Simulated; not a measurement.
The numbers below are computed, except where a source is named.
All-electron atom: Kr4+ in [Ar] 3d10 4s2 4p2. Code: a radial shooting solver on a logarithmic mesh with Libxc functionals. Model: scalar-relativistic Kohn-Sham, BLYP, spin-unpolarised, spherical densities, finite nucleus; Fermi nuclear charge, rms radius 4.1884 fm.

Local quantities along the radius. ELF = 1/(1 + alpha^2) is the electron localisation function; alpha = (tau - tau_W)/tau_unif compares the Pauli kinetic energy density with that of the uniform gas; -r V(r) is the screened charge that the Kohn-Sham potential presents (atomic units); s = |grad rho|/(2 (3 pi^2)^(1/3) rho^(4/3)) is the reduced gradient. tau is taken from the large components.

r (bohr)	ELF	alpha	-r V(r)	s
0.001395	1.000	0.01965	35.83	0.5958
0.001845	1.000	0.01965	35.76	0.5456
0.002442	1.000	0.02013	35.67	0.5101
0.00323	1.000	0.02121	35.55	0.4868
0.004274	0.999	0.02311	35.38	0.4738
0.005656	0.999	0.02622	35.17	0.4702
0.007483	0.999	0.03129	34.89	0.4761
0.009901	0.998	0.03979	34.52	0.4923
0.0131	0.997	0.05491	34.04	0.5205
0.01733	0.993	0.08404	33.42	0.5638
0.02293	0.979	0.1462	32.65	0.6248
0.03059	0.917	0.2999	31.65	0.7019
0.04047	0.692	0.6667	30.45	0.7544
0.05355	0.368	1.311	29.00	0.6726
0.07085	0.316	1.471	27.29	0.4185
0.09375	0.556	0.8931	25.34	0.2881
0.124	0.767	0.5508	23.12	0.3687
0.1641	0.738	0.5964	20.64	0.5357
0.2172	0.392	1.246	17.97	0.6139
0.2873	0.282	1.597	15.20	0.3146
0.3802	0.625	0.7753	12.54	0.2301
0.503	0.778	0.5346	10.05	0.4167
0.6656	0.664	0.7110	8.054	0.6930
0.8806	0.291	1.559	6.643	0.9213
1.165	0.255	1.709	5.729	0.7198
1.542	0.659	0.7192	5.170	0.8472
2.04	0.686	0.6763	4.760	1.593
2.699	0.265	1.664	4.541	3.559
3.571	0.015	8.065	4.424	10.34
4.725	0.000	83.07	4.180	43.55

On this mesh the ELF has minima near r = 0.061, 0.25, 1.0 bohr, which separate the shells, and maxima near 0.0016 (1.00), 0.14 (0.79), 0.50 (0.78), 1.8 (0.73).

Cost: the calculation behind this needed 0.11 s on one thread of Arm Neoverse V2. The host was shared, so the time is rough.
